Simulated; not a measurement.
Isolated molecules relaxed with PBE0-D4/def2-TZVP; ΔE leaves out vibrations. CCSD(T)/CBS adds triple-zeta CCSD(T) − MP2 to the extrapolated MP2 energy (def2 sets, frozen cores). This one scheme is used for every species. DFT in def2-TZVPP. B3LYP here is the variant with VWN-RPA as its local correlation; programs differ in this. One conformer a species, not always the lowest.

`[OH][Al]([OH])[OH]` + `OC(F)(Cl)Cl` → `[OH][Al]([OH])[Cl]` + `OC(O)(F)Cl`  (formal exchange of groups at the Al–O bond)

```json
{"level": "PBE-D4", "ΔE (kcal/mol)": "-13.9", "difference from CCSD(T)/CBS": "0.8"}
{"level": "BLYP-D4", "ΔE (kcal/mol)": "-11.9", "difference from CCSD(T)/CBS": "2.8"}
{"level": "B97M-V", "ΔE (kcal/mol)": "-16.4", "difference from CCSD(T)/CBS": "-1.7"}
{"level": "PBE0-D4", "ΔE (kcal/mol)": "-16.4", "difference from CCSD(T)/CBS": "-1.7"}
{"level": "B3LYP-D4", "ΔE (kcal/mol)": "-14.2", "difference from CCSD(T)/CBS": "0.5"}
{"level": "ωB97X-V", "ΔE (kcal/mol)": "-16.5", "difference from CCSD(T)/CBS": "-1.8"}
{"level": "ωB97M-V", "ΔE (kcal/mol)": "-15.9", "difference from CCSD(T)/CBS": "-1.2"}
{"level": "B2PLYP", "ΔE (kcal/mol)": "-14.6", "difference from CCSD(T)/CBS": "0.1"}
{"level": "PBE", "ΔE (kcal/mol)": "-14.1", "difference from CCSD(T)/CBS": "0.6"}
{"level": "revPBE", "ΔE (kcal/mol)": "-14.1", "difference from CCSD(T)/CBS": "0.6"}
{"level": "r2SCAN", "ΔE (kcal/mol)": "-15.5", "difference from CCSD(T)/CBS": "-0.8"}
{"level": "RPA@PBE/def2-TZVPP", "ΔE (kcal/mol)": "-14.8", "difference from CCSD(T)/CBS": "-0.1"}
{"level": "HF/def2-QZVPP", "ΔE (kcal/mol)": "-20.6", "difference from CCSD(T)/CBS": "-5.9"}
{"level": "SCS-MP2/def2-QZVPP", "ΔE (kcal/mol)": "-14.0", "difference from CCSD(T)/CBS": "0.7"}
{"level": "HF/CBS(def2)", "ΔE (kcal/mol)": "-20.6", "difference from CCSD(T)/CBS": "-5.9"}
{"level": "CCSD/CBS(def2)", "ΔE (kcal/mol)": "-15.5", "difference from CCSD(T)/CBS": "-0.8"}
{"level": "CCSD(T)/CBS", "ΔE (kcal/mol)": "-14.7", "difference from CCSD(T)/CBS": "0"}
```

Largest T1 diagnostic among the species: 0.012.

In def2-TZVPP, CCSD(T) changes the Hartree–Fock value by +5.3 kcal/mol (the triples alone add +0.8 kcal/mol) and MP2 changes it by +6.6 kcal/mol. From PBE to PBE0 (25 % exact exchange), in def2-TZVPP and without D4, ΔE moves by −2.4 kcal/mol.

CCSD(T)/CBS has its own doubt, a few kJ/mol and more with outer-core shells, so smaller differences from it don't rank the levels.

Wall times of runs on species here (6 to 7 atoms): BLYP-D4/def2-TZVPP single point (4 runs), 0.95 to 2.8 s each; PBE0-D4/def2-TZVPP single point (4 runs), 1.6 to 3.4 s each; B97M-V/def2-TZVPP single point (4 runs), 2.7 to 9 s each; wB97M-V/def2-TZVPP single point (4 runs), 4.3 to 13 s each; PBE0-D4/def2-TZVP relaxation (4 runs), 7.5 to 40 s each; PBE0-D4/def2-TZVP vibrational analysis (4 runs), 31 s to 2.5 min each. They ran on 2 to 4 threads of various Arm Neoverse and Intel Xeon processors (where recorded). Some hosts were shared, so the times are rough. The program was a development build.
